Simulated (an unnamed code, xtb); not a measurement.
One start relaxed at several levels (xtb for GFN2-xTB, else the unnamed code in def2-TZVP with def2 ECPs; the unnamed code runs restricted): [TaF4]+ (intended: SMILES [F][Ta+]([F])([F])[F]), positions of Ta1 and F2 exchanged.

```xyz
5

Ta    -1.1812     0.3306    -1.2870
F     -0.0043    -0.0008     0.0027
F      1.3501     1.1414    -0.1245
F      0.6221    -1.6568    -0.1814
F     -0.7868     0.1856     1.5901
```
Charge +1, spin multiplicity 1.

Bonds are judged by distance (1.2 times the sum of covalent radii, 1.32 for bridging hydrogen, 1.5 where pieces are held stiffly; atoms across a flat four-ring of two O, N, S or halogen bridges, and doubly bridged s-block atoms, are not joined).

| level | first stationary point | lowering from it (kcal/mol) | final structure | point group | F–Ta bonds (Å) | lowest mode (cm⁻¹) | rough cost (core-s, shared machine) |
|---|---|---|---|---|---|---|---|
| GFN2-xTB | minimum | 0.0 | same bonds | Td | 1.777 to 1.778 | 146 | - |
| PBE | minimum | 0.0 | same bonds | Td | 1.819 | 180 | 100 |
| B3LYP (VWN5) | minimum | 0.0 | same bonds | Td | 1.812 to 1.813 | 186 | 100 |

Spin–orbit coupling is left out, which matters for heavy atoms.
At all three levels Ta moves back to the centre, and the C3v start relaxes to the tetrahedron.
